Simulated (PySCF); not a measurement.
## `C1(F)=C[C@@H]2C=C[C@H]1C2`, C$_{7}$H$_{7}$F

Geometry:
```json
{"atom": "F1", "x (Å)": "2.528", "y (Å)": "0.134", "z (Å)": "-0.859"}
{"atom": "C2", "x (Å)": "1.271", "y (Å)": "-0.104", "z (Å)": "-0.521"}
{"atom": "C3", "x (Å)": "0.447", "y (Å)": "-1.054", "z (Å)": "-0.964"}
{"atom": "C4", "x (Å)": "-0.897", "y (Å)": "-0.746", "z (Å)": "-0.289"}
{"atom": "C5", "x (Å)": "-1.403", "y (Å)": "0.601", "z (Å)": "-0.833"}
{"atom": "C6", "x (Å)": "-0.554", "y (Å)": "1.541", "z (Å)": "-0.407"}
{"atom": "C7", "x (Å)": "0.520", "y (Å)": "0.822", "z (Å)": "0.427"}
{"atom": "C8", "x (Å)": "-0.379", "y (Å)": "-0.252", "z (Å)": "1.085"}
{"atom": "H9", "x (Å)": "0.636", "y (Å)": "-1.823", "z (Å)": "-1.710"}
{"atom": "H10", "x (Å)": "-1.623", "y (Å)": "-1.568", "z (Å)": "-0.289"}
{"atom": "H11", "x (Å)": "-2.267", "y (Å)": "0.727", "z (Å)": "-1.487"}
{"atom": "H12", "x (Å)": "-0.556", "y (Å)": "2.608", "z (Å)": "-0.630"}
{"atom": "H13", "x (Å)": "1.153", "y (Å)": "1.448", "z (Å)": "1.068"}
{"atom": "H14", "x (Å)": "0.187", "y (Å)": "-1.020", "z (Å)": "1.633"}
{"atom": "H15", "x (Å)": "-1.166", "y (Å)": "0.180", "z (Å)": "1.720"}
```

Computed with quadratic response CAM-B3LYP/aug-cc-pVDZ first hyperpolarisability, Taylor convention, gas phase (PySCF 2.14.0). Geometry: PBE0-D3(BJ)/def2-SVP.

(1) Give the tensor of the static β(0;0,0) in the axes of these coordinates.

Answers

(1) In au, Taylor convention; rows are the first index (the induced dipole):
|  | xx | yy | zz | xy | xz | yz |
| --- | --- | --- | --- | --- | --- | --- |
| x | +138.4 | +6.6 | +31.3 | -8.0 | -22.2 | +15.0 |
| y | -8.0 | +11.5 | -0.3 | +6.6 | +15.0 | -12.6 |
| z | -22.2 | -12.6 | +21.4 | +15.0 | +31.3 | -0.3 |

Norm of βᵢ = ⅓ Σⱼ (βᵢⱼⱼ + βⱼᵢⱼ + βⱼⱼᵢ): 176.8 au, hyper-Rayleigh value 69.9 au.

Time and hardware: the PySCF run behind this (15 atoms in its input) took 40 s (wall time) on one thread of Arm Neoverse V2, with a peak memory of 1 GiB. The host was shared with other jobs, which can slow a run.
